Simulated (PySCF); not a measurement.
PySCF input (CCSD(T)/cc-pVDZ):

```python
from pyscf import gto, scf, mp, cc as ccmod

mol = gto.M(
    atom='''
    Al    0.00000000    0.00000000    0.00000000
    O     0.00000000    0.00000000    1.64976943
    O    -0.00000000   -0.00000000   -1.64976943
    ''',
    basis='cc-pvdz',
    charge=0,
    spin=1,
    symmetry='D2h',
    verbose=4,
)

mf = scf.UHF(mol)
mf.conv_tol = 1e-10
mf.max_cycle = 100
mf.kernel()
mp2 = mp.MP2(mf, frozen=7).run()
cc = ccmod.CCSD(mf, frozen=7)
cc.max_cycle = 100
cc.kernel()
et = cc.ccsd_t()
print(f'E(CCSD(T)) = {cc.e_tot + et:.9f}')
```

End of the output:

```
Extra cycle  E= -391.574394962989  delta_E= 3.41e-13  |g|= 3.06e-07  |ddm|= 8.59e-07
converged SCF energy = -391.574394962989  <S^2> = 1.1614723  2S+1 = 2.376108

******** <class 'pyscf.mp.ump2.UMP2'> ********
nocc = (np.int64(8), np.int64(7)), nmo = (39, 39)
frozen orbitals 7
E(UMP2) = -391.950674750196  E_corr = -0.376279787206508
E(SCS-UMP2) = -391.934291949058  E_corr = -0.359896986068454
E_corr(same-spin) = -0.105737029130027
E_corr(oppo-spin) = -0.270542758076482

******** <class 'pyscf.cc.uccsd.UCCSD'> ********
CC2 = 0
CCSD nocc = (np.int64(8), np.int64(7)), nmo = (39, 39)
frozen orbitals 7
max_cycle = 100
direct = 0
conv_tol = 1e-07
conv_tol_normt = 1e-06
diis_space = 6
diis_start_cycle = 0
diis_start_energy_diff = 1e+09
Init t2, MP2 energy = -0.376279782193405
Init E_corr(UCCSD) = -0.376279782193513
cycle = 1  E_corr(UCCSD) = -0.376974169698327  dE = -0.000694387505  norm(t1,t2) = 0.166564
cycle = 2  E_corr(UCCSD) = -0.398087735275673  dE = -0.0211135656  norm(t1,t2) = 0.075323
cycle = 3  E_corr(UCCSD) = -0.4007248262047  dE = -0.00263709093  norm(t1,t2) = 0.0632569
cycle = 4  E_corr(UCCSD) = -0.418486844023372  dE = -0.0177620178  norm(t1,t2) = 0.0441516
cycle = 5  E_corr(UCCSD) = -0.416719934909432  dE = 0.00176690911  norm(t1,t2) = 0.0102231
cycle = 6  E_corr(UCCSD) = -0.416818721536016  dE = -9.87866266e-05  norm(t1,t2) = 0.00615363
cycle = 7  E_corr(UCCSD) = -0.417639307107392  dE = -0.000820585571  norm(t1,t2) = 0.00304873
cycle = 8  E_corr(UCCSD) = -0.417381715972476  dE = 0.000257591135  norm(t1,t2) = 0.00141701
cycle = 9  E_corr(UCCSD) = -0.417497951981906  dE = -0.000116236009  norm(t1,t2) = 0.000456733
cycle = 10  E_corr(UCCSD) = -0.417497389157501  dE = 5.62824405e-07  norm(t1,t2) = 0.000158559
cycle = 11  E_corr(UCCSD) = -0.41750303544726  dE = -5.64628976e-06  norm(t1,t2) = 7.62669e-05
cycle = 12  E_corr(UCCSD) = -0.417503152092177  dE = -1.16644917e-07  norm(t1,t2) = 3.29519e-05
cycle = 13  E_corr(UCCSD) = -0.417500951119393  dE = 2.20097278e-06  norm(t1,t2) = 1.5504e-05
cycle = 14  E_corr(UCCSD) = -0.417500934123836  dE = 1.69955569e-08  norm(t1,t2) = 5.67238e-06
cycle = 15  E_corr(UCCSD) = -0.417500799555512  dE = 1.34568325e-07  norm(t1,t2) = 2.60521e-06
cycle = 16  E_corr(UCCSD) = -0.41750086799002  dE = -6.8434508e-08  norm(t1,t2) = 1.3108e-06
cycle = 17  E_corr(UCCSD) = -0.417500878292013  dE = -1.03019931e-08  norm(t1,t2) = 7.1917e-07
UCCSD converged
E(UCCSD) = -391.9918958412811  E_corr = -0.4175008782920128
UCCSD(T) correction = -0.0155407246836515
E(CCSD(T)) = -392.007436566
```

The determinant is spin-contaminated: <S^2> is 1.16 against 0.75 for a pure state.
